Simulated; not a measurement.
Consider the ligand exchange at a B–N bond: `C=NBF` + arsine → `FB[AsH2]` + `C=N`.

Program: an electronic-structure code. Geometries: PBE0-D4/def2-TZVP. ΔE: electronic, gas phase. CBS: MP2 limit from def2 TZ/QZ plus the TZ coupled-cluster correction, frozen cores. This one scheme is used for every species. Functionals use def2-TZVPP. HSE06 is defined as in plane-wave codes. For As outer-core shells are correlated without core-valence functions, which leaves a few kJ/mol of doubt a bond. Scalar relativity is left out up to krypton. Each species was taken in one conformer, which may not be the lowest.

`C=NBF`:

```xyz
7

C    -0.766    1.003    0.354
N    -0.054    0.047    0.023
B     0.780   -0.975   -0.347
F     0.280   -2.184   -0.631
H    -1.187    1.693   -0.387
H    -1.011    1.204    1.403
H     1.958   -0.788   -0.415
```

`[AsH3]`:

```xyz
4

As   -0.411    0.381   -0.300
H    -0.421    0.138    1.203
H    -0.265   -1.105   -0.593
H     1.097    0.585   -0.310
```

`FB[AsH2]`:

```xyz
6

F    -0.668    1.575   -0.835
B    -0.571    0.274   -0.639
As    1.106   -0.503    0.197
H    -1.453   -0.420   -1.061
H     0.343   -1.484    1.066
H     1.243    0.558    1.273
```

`C=N`:

Cartesian coordinates in Å:
```
C 0.144 -0.182 0.314
N -0.712 -0.034 -0.600
H 1.027 0.453 0.455
H 0.015 -0.996 1.029
H -0.475 0.759 -1.197
```

```tsv
level	ΔE (kcal/mol)
CAM-B3LYP-D4	22.0
ωB97X-V	18.9
ωB97M-V	19.8
revPBE	19.4
HSE06	19.9
CCSD/def2-SVP	22.5
HF/def2-TZVPP	19.6
CCSD/CBS(def2)	17.8
```

(1) What does CCSD(T)/CBS give? (An estimate is asked.)

Largest T1 diagnostic among the species: 0.014.

Results:

(1) The program gave: +17.6 kcal/mol. The listed levels differ from it by 4.4, 1.3, 2.2, 1.8, 2.3, 4.9, 2.0, 0.2 kcal/mol.

At CCSD(T), def2-SVP lies +4.8 kcal/mol from the extrapolated value and def2-TZVPP +0.0 kcal/mol. In def2-TZVPP, CCSD(T) changes the Hartree–Fock value by −1.9 kcal/mol (the triples alone add −0.2 kcal/mol) and MP2 changes it by −1.7 kcal/mol.

CCSD(T)/CBS has its own doubt, a few kJ/mol and more with outer-core shells, so smaller differences from it don't rank the levels.

Wall times of runs on species here (4 to 7 atoms): PBE0-D4/def2-TZVPP single point (4 runs), 0.35 to 2.1 s each; B3LYP-D4/def2-TZVPP single point (4 runs), 0.45 to 2.6 s each; wB97X-V/def2-TZVPP single point (4 runs), 0.8 to 6 s each; B97M-V/def2-TZVPP single point (4 runs), 1 to 7.5 s each; PBE0-D4/def2-TZVP relaxation (4 runs), 1.4 to 33 s each; PBE0-D4/def2-TZVP vibrational analysis (4 runs), 4.7 to 64 s each. They ran on 2 threads of Arm Neoverse V1 or Arm Neoverse V2 (where recorded). Some hosts were shared, so the times are rough. The program was a development build.
